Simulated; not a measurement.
Isolated molecules relaxed with PBE0-D4/def2-TZVP; ΔE leaves out vibrations. CCSD(T)/CBS adds triple-zeta CCSD(T) − MP2 to the extrapolated MP2 energy (def2 sets, frozen cores). This one scheme is used for every species. DFT in def2-TZVPP. For Se outer-core shells are correlated without core-valence functions, which leaves a few kJ/mol of doubt a bond. Scalar relativity is left out up to krypton. One conformer a species, not always the lowest.

Reaction (ligand exchange at a B–C bond): `OCBF` + `C#C[SeH]` → `C#C[Se]BF` + CH₃OH

```json
{"level": "ωB97X-V", "ΔE (kJ/mol)": "-61.2", "difference from CCSD(T)/CBS": "6.8"}
{"level": "ωB97M-V", "ΔE (kJ/mol)": "-60.6", "difference from CCSD(T)/CBS": "7.4"}
{"level": "PBE", "ΔE (kJ/mol)": "-65.6", "difference from CCSD(T)/CBS": "2.4"}
{"level": "r2SCAN", "ΔE (kJ/mol)": "-66.8", "difference from CCSD(T)/CBS": "1.2"}
{"level": "MP2/def2-TZVPP", "ΔE (kJ/mol)": "-73.7", "difference from CCSD(T)/CBS": "-5.7"}
{"level": "SCS-MP2/def2-TZVPP", "ΔE (kJ/mol)": "-70.9", "difference from CCSD(T)/CBS": "-2.9"}
{"level": "HF/def2-QZVPP", "ΔE (kJ/mol)": "-60.7", "difference from CCSD(T)/CBS": "7.3"}
{"level": "MP2/def2-QZVPP", "ΔE (kJ/mol)": "-73.6", "difference from CCSD(T)/CBS": "-5.6"}
{"level": "SCS-MP2/def2-QZVPP", "ΔE (kJ/mol)": "-70.7", "difference from CCSD(T)/CBS": "-2.7"}
{"level": "CCSD/CBS(def2)", "ΔE (kJ/mol)": "-65.4", "difference from CCSD(T)/CBS": "2.6"}
{"level": "CCSD(T)/CBS", "ΔE (kJ/mol)": "-68.0", "difference from CCSD(T)/CBS": "0"}
```

Largest T1 diagnostic among the species: 0.013.

In def2-TZVPP, CCSD(T) changes the Hartree–Fock value by −6.8 kJ/mol (the triples alone add −2.5 kJ/mol) and MP2 changes it by −12.6 kJ/mol.

CCSD(T)/CBS has its own doubt, a few kJ/mol and more with outer-core shells, so smaller differences from it don't rank the levels.

Wall times of runs on species here (5 to 8 atoms): PBE0-D4/def2-TZVPP single point (4 runs), 1.2 to 3.9 s each on 2 threads; wB97M-V/def2-TZVPP single point (4 runs), 5 to 14 s each on 2 threads; PBE0-D4/def2-TZVP relaxation (4 runs), 6 to 41 s each on 2 threads; CCSD(T)/def2-QZVPP single point (2 runs), 6.5 to 87 s each on 2 threads, plus one NVIDIA H100 GPU for one of the runs. They ran on various AMD EPYC and Intel Xeon processors (where recorded). Some hosts and some GPUs were shared, and the program was a development build.
